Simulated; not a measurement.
Reactions of C2H6AlIO, SMILES `CC[O][AlH][I]`.

Calculated with an electronic-structure code (gas phase, PBE0-D4/def2-TZVP geometries, no zero-point term in ΔE). CBS: MP2 limit from def2 TZ/QZ plus the TZ coupled-cluster correction, frozen cores. This one scheme is used for every species, atoms too. Functionals use def2-TZVPP. Open shells (•) are unrestricted, without spin–orbit coupling. Spin–orbit coupling would lower the free atoms: a little for Al, C, O; strongly for I. Elements past krypton have def2 core potentials. For I, Sn outer-core shells are correlated without core-valence functions, so the limit isn't a true one: a few kJ/mol of doubt a bond, and 10 to 20 or more in all where bonds break to atoms. One conformer a species, not always the lowest.

```csv
reaction,ωB97M-V (eV)
`CC[O][AlH][I]` → `[OH][AlH][I]` + `C=C`,0.72
`CC[O][AlH][I]` → `[AlH2][I]` + `CC=O`,2.33
`CC[O][AlH][I]` + `CF` → `F[CH2][AlH][I]` + `CCO`,1.71
`CC[O][AlH][I]` → Al• + 2 C• + 6 H• + I• + O•,41.15
`CC[O][AlH][I]` + `O[SiH3]` → `CCO[SiH3]` + `[OH][AlH][I]`,-0.03
`CC[O][AlH][I]` + `BN[SiH2]Cl` → `BN(CC)[SiH2]Cl` + `[OH][AlH][I]`,-0.17
`CC[O][AlH][I]` + H₂O → `[OH][AlH][I]` + `CCO`,0.00
`CC[O][AlH][I]` + CH₄ → `[CH3][AlH][I]` + `CCO`,1.48
`CC[O][AlH][I]` + H₂ → `[AlH2][I]` + `CCO`,1.29
`CC[O][AlH][I]` + `F[CH2][SnH3]` → `F[CH2][AlH][I]` + `CC[O][SnH3]`,1.19
```

Q: Give the CCSD(T)/CBS values in the same order. (An estimate is asked.)

A: The calculation gave: 0.64, 2.37, 1.75, 41.31, -0.03, -0.21, 0.04, 1.50, 1.31, 1.17 eV.

Largest T1 diagnostic: 0.018, for Al•.

Wall-clock times of runs on species here (2 to 15 atoms): PBE0-D4/def2-TZVPP single point (18 runs), 0.05 to 4.5 s each on 2 to 4 threads, plus one NVIDIA H100 GPU for one of the runs; PBE0-D4/def2-TZVP vibrational analysis (16 runs), 0.15 s to 2.9 min each on 2 to 4 threads. They ran on various AMD EPYC, Arm Neoverse and Intel Xeon processors (where recorded). Some hosts and some GPUs were shared, and the program was a development build.
